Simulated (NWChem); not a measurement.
# AlH3OF2; SMILES of its parts O.[F][AlH][F]

```xyz
7

Al    -0.3391    -0.4929     0.0000
H     -0.4971    -2.0658     0.0000
F     -0.6192     0.3787     1.4288
F     -0.6192     0.3787    -1.4288
O      1.5969     0.0468     0.0000
H      1.6380     0.6412     0.7815
H      1.6380     0.6412    -0.7815
```
Atoms are numbered in this order, from 1.

Results from NWChem. All runs use the structure optimised with PBE-D3(BJ)/def2-SVP. Ions are spin-unrestricted doublets at the neutral geometry; other ion states weren't tried. Functional: LC-ωPBE (HJS hole) with def2-SVP; rows give the range parameter ω in 1/bohr.

For range parameter (1/bohr) 0.60:

```yaml
vertical ionisation energy, ΔSCF (eV): 12.21
"−ε(HOMO) (eV)": 12.60
```

### Question
Estimate the same quantities for range parameter (1/bohr) 0.15.

### Answer
- vertical ionisation energy, ΔSCF (eV) = 11.35
- −ε(HOMO) (eV) = 9.59
